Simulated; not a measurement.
Reactions of `N[SiH](F)CO`.

Calculated with an electronic-structure code (gas phase, PBE0-D4/def2-TZVP geometries, no zero-point term in ΔE). CCSD(T)/CBS adds triple-zeta CCSD(T) − MP2 to the extrapolated MP2 energy (def2 sets, frozen cores). This one scheme is used for every species, atoms too. DFT in def2-TZVPP. No spin–orbit coupling; open shells (•) take unrestricted orbitals. Spin–orbit coupling would lower the free atoms: a little for C, F, O, Si. For Br outer-core shells are correlated without core-valence functions, so the limit isn't a true one: a few kJ/mol of doubt a bond, and 10 to 20 or more in all where bonds break to atoms. Scalar relativity is left out up to krypton. Each species was taken in one conformer, which may not be the lowest.

```
                                                                    reaction  PBE-D4 (kJ/mol)  MP2/CBS(def2) (kJ/mol)  HF/CBS(def2) (kJ/mol)
                      `N[SiH](F)CO` + `[SiH3]CS` → `OCSC[SiH3]` + `N[SiH2]F`                8                       9                     19
                                   `N[SiH](F)CO` + H–F → `N[SiH](F)CF` + H₂O                0                       8                     -6
                                            `N[SiH](F)CO` → `OCF` + `N[SiH]`              321                     370                    333
                                      `N[SiH](F)CO` + H₂ → `OC[SiH2]F` + NH₃               52                      63                     45
                              `N[SiH](F)CO` → C• + F• + 6 H• + N• + O• + Si•             4156                    4186                   2910
                                              `N[SiH](F)CO` → `NC(F)O[SiH3]`              158                     185                    156
                                   `N[SiH](F)CO` + H₂O → `OC[SiH](O)F` + NH₃              -42                     -40                    -46
`N[SiH](F)CO` + `N[SiH2]N[SiH](N)O` → `N[Si@H](O)N[Si@@H](N)F` + `N[SiH2]CO`               -9                      -4                      0
                                  `N[SiH](F)CO` + HBr → `N[SiH](Br)CO` + H–F               30                      31                     66
                            `N[SiH](F)CO` + `CNC` → `CN(C)[SiH](N)F` + CH₃OH              -77                     -88                    -85
```

Task: Give the CCSD(T)/CBS values in the same order. (Best estimate.)

Result: the program gave: 13, 4, 347, 57, 4107, 175, -41, -5, 39, -85 kJ/mol.

Largest T1 diagnostic: 0.015, for `N[SiH]`.

Wall-clock times of runs on species here (2 to 15 atoms): PBE-D4/def2-TZVPP single point (22 runs), 0.1 to 6.5 s each on 2 to 4 threads, plus one NVIDIA H100 GPU for 3 of the runs; PBE0-D4/def2-TZVPP single point (22 runs), 0.05 to 6.5 s each on 2 to 4 threads, plus one NVIDIA H100 GPU for 3 of the runs; CCSD(T)/def2-TZVPP single point (22 runs), 0.1 s to 7.9 min each on 2 to 4 threads, plus one NVIDIA H100 GPU for 4 of the runs; PBE0-D4/def2-TZVP relaxation (22 runs), 0.15 to 45 s each on 2 to 4 threads, plus one NVIDIA H100 GPU for 4 of the runs; PBE0-D4/def2-TZVP vibrational analysis (18 runs), 0.15 s to 3.1 min each on 2 to 4 threads. They ran on various AMD EPYC, Arm Neoverse and Intel Xeon processors (where recorded). Some hosts and some GPUs were shared, so the times are rough. The program was a development build.
